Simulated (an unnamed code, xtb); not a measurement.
One start relaxed at several levels (xtb for GFN2-xTB, else the unnamed code in def2-TZVP; correlated levels with the program's default frozen cores; the unnamed code runs unrestricted): [AsH3]+, start shape: T-shaped.

```xyz
4

As     0.0200    -0.2783     0.2555
H      0.4876     0.7129     1.2988
H     -0.4476    -1.2695    -0.7879
H     -0.0599     0.8349    -0.7664
```
Charge +1, spin multiplicity 2.

Saddle points are followed down their imaginary modes. Bonds are judged by distance (1.2 times the sum of covalent radii, 1.32 for bridging hydrogen, 1.5 where pieces are held stiffly; atoms across a flat four-ring of two O, N, S or halogen bridges, and doubly bridged s-block atoms, are not joined).

The multiplicity alone is fixed; the levels may sit in different spatial states.

```json
[
 {"level": "GFN2-xTB", "first stationary point": "minimum", "lowering from it (kcal/mol)": "0.0", "final structure": "same bonds, pyramidal, angles summing to 322°", "point group": "C3v", "As–H bonds (Å)": "1.497", "lowest mode (cm⁻¹)": "750", "rough cost (core-s, shared machine)": "-"},
 {"level": "HF", "first stationary point": "first-order saddle, 763i cm⁻¹", "lowering from it (kcal/mol)": "5.1", "final structure": "same bonds, pyramidal, angles summing to 337°", "point group": "C3v", "As–H bonds (Å)": "1.483", "lowest mode (cm⁻¹)": "793", "rough cost (core-s, shared machine)": "10"},
 {"level": "MP2", "first stationary point": "first-order saddle, 636i cm⁻¹", "lowering from it (kcal/mol)": "3.5", "final structure": "same bonds, pyramidal, angles summing to 338°", "point group": "C3v", "As–H bonds (Å)": "1.485", "lowest mode (cm⁻¹)": "704", "rough cost (core-s, shared machine)": "30"},
 {"level": "CCSD(T)", "first stationary point": "first-order saddle, 625i cm⁻¹", "lowering from it (kcal/mol)": "3.5", "final structure": "same bonds, pyramidal, angles summing to 338°", "point group": "C3v", "As–H bonds (Å)": "___", "lowest mode (cm⁻¹)": "___", "rough cost (core-s, shared machine)": "300"}
]
```

### Question
Estimate the withheld CCSD(T) entries.

### Answer

- CCSD(T), As–H bonds (Å): 1.493
- CCSD(T), lowest mode (cm⁻¹): 690

GFN2-xTB: The run left the plane of its flat start without a push: numerical noise or an electronic solution of lower symmetry broke it.
GFN2-xTB: This xTB method has no spin polarisation; the multiplicity only sets the occupations.
HF, MP2, CCSD(T): The T shape first opens to a trigonal planar (D3h) structure; this is the saddle from which the lowering is counted.
HF: At the end point <S²> = 0.76.
MP2, CCSD(T): At the end point <S²> of the reference = 0.76.
